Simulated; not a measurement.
Species: CHClOSi, SMILES `O=C[Si]Cl` (charge 0, multiplicity 3).

Problem. Give a relaxed geometry from PBE0-D3(BJ)/def2-TZVP.

Solution. Several could match; the one computed here: the end point of this relaxation (other conformers can exist; outside a Z-matrix the atoms follow the SMILES, hydrogens last).
Z-matrix (Å, degrees):
```
C
O 1 1.1953
H 1 1.1142 2 123.68
Si 1 1.9254 3 106.67 2 -179.97
Cl 4 2.0716 1 105.29 3 0.04
```
